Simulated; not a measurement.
The numbers below are computed, except where a source is named.
Ionisation ladder of cerium, from Ce22+ to Ce43+. Each ion is in the ground configuration listed by NIST, and IE = E(next ion) - E(this ion). Code: a radial shooting solver on a logarithmic mesh with Libxc functionals. Model: Dirac Kohn-Sham, PBE, spin-unpolarised, spherical densities, point nucleus; open shells are shared between the two j in proportion to 2j + 1.

species      configuration  IE, Delta-SCF (eV)  <r> HOMO (bohr)  IE, NIST (eV)       kind  error (eV)
Ce22+                 [Kr]              758.87            0.613            749     theory        +9.9
Ce23+    [Ar] 3d10 4s2 4p5              796.44            0.608            785     theory       +11.4
Ce24+    [Ar] 3d10 4s2 4p4              834.36            0.602            824     theory       +10.4
Ce25+    [Ar] 3d10 4s2 4p3              872.58            0.597            862     theory       +10.6
Ce26+    [Ar] 3d10 4s2 4p2              911.06            0.592            924     theory       -12.9
Ce27+    [Ar] 3d10 4s2 4p1              949.74            0.587            965     theory       -15.3
Ce28+        [Ar] 3d10 4s2              1067.6            0.564           1060     theory        +7.6
Ce29+        [Ar] 3d10 4s1              1107.9            0.560         1103.5  semi-emp.        +4.4
Ce30+            [Ar] 3d10              1916.7            0.247           1908     theory        +8.7
Ce31+             [Ar] 3d9              2008.1            0.244           1994     theory       +14.1
Ce32+             [Ar] 3d8              2101.0            0.241           2087     theory       +14.0
Ce33+             [Ar] 3d7              2195.4            0.239           2185     theory       +10.4
Ce34+             [Ar] 3d6              2291.3            0.236           2280     theory       +11.3
Ce35+             [Ar] 3d5              2388.7            0.234           2378     theory       +10.7
Ce36+             [Ar] 3d4              2487.5            0.231           2500     theory       -12.5
Ce37+             [Ar] 3d3              2587.7            0.229           2600     theory       -12.3
Ce38+             [Ar] 3d2              2689.3            0.227           2706     theory       -16.7
Ce39+             [Ar] 3d1              2792.2            0.224           2806     theory       -13.8
Ce40+                 [Ar]              3130.1            0.252           3087     theory       +43.1
Ce41+         [Ne] 3s2 3p5              3222.8            0.251           3176     theory       +46.8
Ce42+         [Ne] 3s2 3p4              3316.1            0.249           3274     theory       +42.1
Ce43+         [Ne] 3s2 3p3              3409.9            0.248           3366     theory       +43.9

Reference values: NIST Atomic Spectra Database (exp. = measured, semi-emp. = semi-empirical, theory = theoretical value adopted there). The ionisation energy per charge of the ion left behind rises most, in proportion, at Ce30+ ([Ar] 3d10), from 36.931 to 61.829 eV. Spin polarisation and multiplet splitting are left out, so open shells lie too high by an amount that depends on their filling. Sharing an open shell by 2j + 1 raises it above the true ground level by a part of the spin-orbit splitting, which enters the differences from NIST.

Beside tabulated values, note that spin-unpolarised runs miss the spin-polarisation part of the exchange energy of open shells.

Cost: 23 timed runs behind this took 0.06 to 0.12 s of wall time each (median 0.09 s), on one thread (processor not recorded).
